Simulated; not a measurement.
Reactions of CH8AlNSi, SMILES `C[SiH](N)[AlH2]`.

Isolated molecules relaxed with PBE0-D4/def2-TZVP; ΔE leaves out vibrations. CBS: MP2 limit from def2 TZ/QZ plus the TZ coupled-cluster correction, frozen cores. This one scheme is used for every species. DFT in def2-TZVPP. Triplets are unrestricted, without spin–orbit coupling. def2 core potentials past Kr. For Sb outer-core shells are correlated without core-valence functions, which leaves a few kJ/mol of doubt a bond. One conformer a species, not always the lowest. Close contacts that the SMILES don't draw, and that count in the energies: S···Al 2.54 Å in `[AlH2][O]CS`; Al···Cl 2.52 Å in `C[SiH](Cl)[SiH2][AlH2]`.

```tsv
reaction	MP2/CBS(def2) (kJ/mol)	r2SCAN-D4 (kJ/mol)	CCSD(T)/CBS(def2) (kJ/mol)
`C[SiH](N)[AlH2]` + `OCS` → `[AlH2][O]CS` + `C[SiH2]N`	-189	-188	-178
`C[SiH](N)[AlH2]` + `[SbH3]` → `C[SiH]([AlH2])[SbH2]` + NH₃	-37	-32	-30
`C[SiH](N)[AlH2]` → `N[CH]([AlH2])[SiH3]`	134	136	135
`C[SiH](N)[AlH2]` + H₂ → `[AlH3]` + `C[SiH2]N`	-29	-23	-28
`C[SiH](N)[AlH2]` + `NCCN` → `N[SiH2][AlH2]` + `CC(N)CN`	27	27	25
`C[SiH](N)[AlH2]` → `[CH2]` (triplet) + `N[SiH2][AlH2]`	491	454	475
`C[SiH](N)[AlH2]` + `SBS` → `CSBS` + `N[SiH2][AlH2]`	48	47	48
`C[SiH](N)[AlH2]` + H₂O → `C[SiH](N)O` + `[AlH3]`	-127	-122	-120
`C[SiH](N)[AlH2]` + `CO[SiH2]S` → `CO[SiH](C)N` + `[AlH2][SiH2]S`	-33	-35	-34
`C[SiH](N)[AlH2]` + `C[SiH](Cl)[SiH2]O` → `C[SiH](Cl)[SiH2][AlH2]` + `C[SiH](N)O`	-88	-92	-86
```

Largest T1 diagnostic: 0.014, for `SBS`.

Wall times of runs on species here (2 to 15 atoms): PBE0-D4/def2-TZVPP single point (23 runs), 0.05 to 5.5 s each on 2 to 4 threads, plus one NVIDIA H100 GPU for one of the runs; PBE0-D4/def2-TZVP vibrational analysis (18 runs), 0.15 s to 4 min each on 2 to 4 threads, plus one NVIDIA H100 GPU for one of the runs. They ran on various AMD EPYC, Arm Neoverse and Intel Xeon processors (where recorded). Some hosts and some GPUs were shared, so the times are rough. The program was a development build.
